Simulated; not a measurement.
The gradient vanishes at this geometry of [YH4]− (point group C4v).

```xyz
5

Y      0.0000     0.0000     0.3538
H      2.0458     0.0000    -0.0885
H      0.0000     2.0458    -0.0885
H     -2.0458     0.0000    -0.0885
H      0.0000    -2.0458    -0.0885
```
Charge -1, spin multiplicity 1.

A frequency calculation with PBE/def2-TZVPD with def2 ECPs, restricted follows. What does it show?

First-order saddle, 515i cm⁻¹. Modes (cm⁻¹): 515i, 272, 301, 301, 659, 1129 (the lowest ones). The lowest imaginary mode moves mainly H2, H3, H4, H5. Stepping along it and relaxing lowers the energy by 32.1 kcal/mol: the bonds are kept, in a shape that is tetrahedral (that point against this one: sorted bond angles differing by up to 46°), and the point group is then Td (minimum).
